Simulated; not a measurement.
`C[Se][SiH2][Se]C` + `[Cl][InH2]` → `C[Se][InH][Cl]` + `C[Se][SiH3]`  (formal exchange of groups at the Se–Si bond)

Gas-phase electronic energies from the program, PBE0-D4/def2-TZVP geometries. CCSD(T)/CBS is the MP2 limit (def2-TZVPP, def2-QZVPP) plus CCSD(T) − MP2 in def2-TZVPP, frozen cores. Functionals use def2-TZVPP. B3LYP here is the variant with VWN-RPA as its local correlation; programs differ in this. Elements past krypton have def2 core potentials. For In, Se outer-core shells are correlated without core-valence functions, which leaves a few kJ/mol of doubt a bond. Scalar relativity is left out up to krypton. Each species was taken in one conformer, which may not be the lowest.

```tsv
level	ΔE (kcal/mol)	difference from CCSD(T)/CBS
PBE-D4	-9.8	1.9
r2SCAN-D4	-10.7	1.0
PBE0-D4	-9.9	1.8
B3LYP-D4	-11.1	0.6
ωB97X-V	-10.3	1.4
ωB97M-V	-10.1	1.6
B2PLYP	-12.0	-0.3
PBE	-10.6	1.1
r2SCAN	-11.0	0.7
PBE0	-10.6	1.1
B3LYP	-12.3	-0.6
HF/def2-TZVPP	-13.3	-1.6
MP2/def2-TZVPP	-11.3	0.4
SCS-MP2/def2-TZVPP	-11.6	0.1
CCSD/def2-TZVPP	-11.3	0.4
CCSD(T)/def2-TZVPP	-11.2	0.5
HF/def2-QZVPP	-13.3	-1.6
MP2/def2-QZVPP	-11.6	0.1
SCS-MP2/def2-QZVPP	-11.8	-0.1
HF/CBS(def2)	-13.3	-1.6
MP2/CBS(def2)	-11.8	-0.1
CCSD/CBS(def2)	-11.9	-0.2
CCSD(T)/CBS	-11.7	0
```

Largest T1 diagnostic among the species: 0.014.

The D4 term adds +1.2 kcal/mol with B3LYP and +0.7 kcal/mol with PBE0; it sums over pairs of atoms, weighted by their polarisabilities, and B3LYP, whose exchange is more repulsive, gets the larger term. In def2-TZVPP, CCSD(T) changes the Hartree–Fock value by +2.2 kcal/mol (the triples alone add +0.2 kcal/mol) and MP2 changes it by +2.1 kcal/mol.

CCSD(T)/CBS has its own doubt, a few kJ/mol and more with outer-core shells, so smaller differences from it don't rank the levels.

Wall times of runs on species here (4 to 13 atoms): PBE-D4/def2-TZVPP single point (4 runs), 0.7 to 5.5 s each on 2 to 4 threads, plus one NVIDIA H100 GPU for one of the runs; PBE0-D4/def2-TZVP vibrational analysis (3 runs), 5.5 s to 4 min each on 2 to 4 threads. They ran on AMD EPYC 7R13 or Arm Neoverse V1 (where recorded). Some hosts and some GPUs were shared, and the program was a development build.
